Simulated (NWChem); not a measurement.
|  | SMILES | formula | geometry optimised at |
|---|---|---|---|
| A | CB(N)F | CH5BFN | PBE-D3(BJ)/def2-SVP |
| B | O(C(=O)C)BF | C2H4BFO2 | PBE0/def2-SVP |
| C | CC1OC(O1)=O | C3H4O3 | PBE0/def2-SVP |
| D | O[Si][SiH3] | Si2H4O, singlet | PBE-D3(BJ)/def2-SVP |

### Question
Rank by dipole moment, lowest first, as NWChem gives it at TPSS/cc-pVDZ. Flexible species stand in one conformer each, which need not be the lowest.

### Answer
D (0.94 D), A (2.23 D), B (2.50 D), C (4.02 D)
